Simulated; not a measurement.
Molecular dynamics of H$_{20}$CO$_{12}$

The input (input.yaml):

```yaml
accuracy: low
crystal:
  lattice:
    - [7.383993, 0.0, 0.0]
    - [0.0, 7.383993, 0.0]
    - [0.0, 0.0, 7.383993]
  atoms:
    - { symbol: O, position: [0.78203695, 0.54413252, 0.05601766] }
    - { symbol: H, position: [0.84226015, 0.54838284, -0.06279639] }
    - { symbol: H, position: [0.69061316, 0.64373109, 0.0464026] }
    - { symbol: O, position: [0.53309416, 0.78620091, 0.60627484] }
    - { symbol: H, position: [0.54064057, 0.65414559, 0.62330639] }
    - { symbol: H, position: [0.45034394, 0.79934908, 0.50495603] }
    - { symbol: O, position: [0.17570144, 0.3696657, 0.43655394] }
    - { symbol: H, position: [0.20627049, 0.39959607, 0.311102] }
    - { symbol: H, position: [0.08100794, 0.2752379, 0.42462571] }
    - { symbol: O, position: [0.29917254, 0.36566385, 1.03983193] }
    - { symbol: H, position: [0.32687391, 0.37663627, 0.90791713] }
    - { symbol: H, position: [0.39931225, 0.29050879, 1.08480636] }
    - { symbol: O, position: [0.47350422, 0.77118521, -0.0086215] }
    - { symbol: H, position: [0.48164506, 0.80826274, -0.13578932] }
    - { symbol: H, position: [0.42507351, 0.64765262, -0.02041145] }
    - { symbol: O, position: [0.93799942, 0.60789719, 0.70259192] }
    - { symbol: H, position: [0.95759027, 0.73771874, 0.69794327] }
    - { symbol: H, position: [1.01978646, 0.55721095, 0.61229867] }
    - { symbol: O, position: [-0.09801434, 0.11627027, 0.4015549] }
    - { symbol: H, position: [-0.04381896, 0.0172734, 0.33374883] }
    - { symbol: H, position: [-0.19647229, 0.15586412, 0.31643675] }
    - { symbol: O, position: [0.64818903, 0.21205898, 0.14766736] }
    - { symbol: H, position: [0.69346218, 0.33458463, 0.11226786] }
    - { symbol: H, position: [0.67168278, 0.13869474, 0.0396806] }
    - { symbol: O, position: [0.44925016, 0.40998292, 0.68520495] }
    - { symbol: H, position: [0.36102869, 0.37598662, 0.58935212] }
    - { symbol: H, position: [0.53623078, 0.309923, 0.69429373] }
    - { symbol: O, position: [0.70046867, 0.10724394, 0.75323758] }
    - { symbol: H, position: [0.66589132, -0.00616826, 0.68785831] }
    - { symbol: H, position: [0.81604502, 0.13753994, 0.6954223] }
    - { symbol: C, position: [0.15035771, 0.8024105, 0.17558283] }
    - { symbol: O, position: [0.22571667, 0.7440329, 0.30250042] }
    - { symbol: O, position: [0.06784576, 0.86488063, 0.05565947] }
basis:
  ecutwfc: 420.0
kpoints:
  mp_grid: { grid: [1, 1, 1] }
hamiltonian:
  xc: pbe
  dispersion: d3bj
scf:
  occupations: { method: fermi_dirac, width: 0.02 }
  lower_state_search: "off"
md:
  timestep: 0.5
  n_steps: 250
  ensemble: nvt_langevin
  temperature: 400.0
  initial_velocities: maxwell_boltzmann
  seed: 383556
  friction: 0.02
```

Command:

```bash
$ dft run input.yaml --threads 1 --pin off --max-ram 3072MiB --backend cpu --events-out ev --progress --plain --runs-dir out
```

It starts from a partly relaxed structure (largest force component 0.55 eV/Å).

Output, in part (step lines):

```
md step     0: t =     0.00 fs  T =   387.9 K  F+E_penalty+E_count = -7382.06560981 eV  E_kin = 1.654528 eV  (9 SCF iters)
md step     1: t =     0.50 fs  T =   376.4 K  F+E_penalty+E_count = -7382.00708478 eV  E_kin = 1.605753 eV  (8 SCF iters)
md step     2: t =     1.00 fs  T =   346.5 K  F+E_penalty+E_count = -7381.88338401 eV  E_kin = 1.478009 eV  (8 SCF iters)
md step     3: t =     1.50 fs  T =   312.5 K  F+E_penalty+E_count = -7381.74330720 eV  E_kin = 1.332874 eV  (8 SCF iters)
md step     4: t =     2.00 fs  T =   295.4 K  F+E_penalty+E_count = -7381.64062319 eV  E_kin = 1.260261 eV  (8 SCF iters)
md step     5: t =     2.50 fs  T =   289.6 K  F+E_penalty+E_count = -7381.60488610 eV  E_kin = 1.235239 eV  (6 SCF iters)
md step     6: t =     3.00 fs  T =   290.9 K  F+E_penalty+E_count = -7381.63458416 eV  E_kin = 1.240800 eV  (7 SCF iters)
md step     7: t =     3.50 fs  T =   298.7 K  F+E_penalty+E_count = -7381.70747408 eV  E_kin = 1.274290 eV  (7 SCF iters)
[... lines left out ...]
```

The steps, from the saved trajectory:

| time (fs) | T (K) | potential energy less start (eV) |
| --- | --- | --- |
| 0.0 | 388 | 0.000 |
| 4.0 | 327 | 0.288 |
| 8.0 | 229 | 0.616 |
| 12.0 | 189 | 0.882 |
| 16.0 | 183 | 0.950 |
| 20.0 | 254 | 0.852 |
| 24.0 | 328 | 0.818 |
| 28.0 | 345 | 0.832 |
| 32.0 | 368 | 0.651 |
| 36.0 | 361 | 0.693 |
| 40.0 | 368 | 0.821 |
| 44.0 | 345 | 0.911 |
| 48.0 | 331 | 0.873 |
| 52.0 | 351 | 0.910 |
| 56.0 | 320 | 1.019 |
| 60.0 | 356 | 0.852 |
| 64.0 | 369 | 0.750 |
| 68.0 | 381 | 0.797 |
| 72.0 | 314 | 0.981 |
| 76.0 | 334 | 0.950 |
| 80.0 | 350 | 0.922 |
| 84.0 | 440 | 0.743 |
| 88.0 | 394 | 0.692 |
| 92.0 | 385 | 0.584 |
| 96.0 | 398 | 0.725 |
| 100.0 | 388 | 0.921 |
| 104.0 | 395 | 0.933 |
| 108.0 | 342 | 1.243 |
| 112.0 | 384 | 0.963 |
| 116.0 | 384 | 0.960 |
| 120.0 | 372 | 0.913 |
| 124.0 | 360 | 1.035 |

The run went to its last step. A run of 0.12 ps of so small a system gives no equilibrium averages. Limits of this set-up: coarse k mesh, low accuracy level.

Mean squared displacements from the first frame to the last, about the centre of mass: O 0.21 Å², H 0.34 Å², C 0.33 Å².

Last frame:

```xyz
33
Lattice="7.3840 0.0000 0.0000 0.0000 7.3840 0.0000 0.0000 0.0000 7.3840" Properties=species:S:1:pos:R:3
O 5.675 4.083 0.144
H 6.340 4.200 -0.507
H 4.892 4.483 -0.244
O 4.097 5.441 4.568
H 3.603 4.576 4.483
H 3.765 5.995 3.808
O 0.713 2.677 3.175
H 1.072 2.971 2.329
H 0.276 1.806 3.064
O 1.999 2.750 8.164
H 1.536 2.496 7.264
H 2.932 2.512 8.162
O 3.013 5.304 -0.144
H 2.769 5.424 -1.081
H 2.348 4.556 0.089
O 7.021 4.560 4.838
H 6.100 4.662 4.539
H 7.465 3.871 4.270
O -1.131 0.784 2.778
H -0.703 -0.024 2.457
H -1.722 1.100 2.023
O 4.862 1.787 0.727
H 5.390 2.609 0.479
H 5.045 1.154 0.060
O 3.124 2.962 4.547
H 2.215 2.811 4.329
H 3.722 2.159 4.571
O 4.978 0.709 5.264
H 4.652 -0.200 5.405
H 5.672 0.462 4.514
C 1.169 5.916 1.799
O 1.997 5.476 2.448
O 0.275 6.247 1.050
```

Run time: 10 min on 1 thread of Arm Neoverse V1, on a shared host, peak memory 0.43 GiB.
